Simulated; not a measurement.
Results of a calculation; reference values are marked as such.
Initial-state core-level shifts of the actinium ion Ac2+ when its valence configuration changes from [Rn] 7s1. Code: a radial shooting solver on a logarithmic mesh with Libxc functionals. Model: Dirac Kohn-Sham, BLYP, spin-unpolarised, spherical densities, point nucleus; open shells fill j = l - 1/2 first. Shifts are changes of the shell-averaged eigenvalues in eV (positive: less bound).

| valence | 2p | 3p | 4s | 5d |
|---|---|---|---|---|
| 6d1 | +1.686 | +1.673 | +1.659 | +1.637 |
| 7p1 | -0.893 | -0.899 | -0.900 | -0.882 |
| 5f1 | +5.150 | +5.426 | +5.394 | +5.112 |

Cost: 4 timed runs behind this took 0.15 to 0.16 s of wall time each, on one thread (processor not recorded).
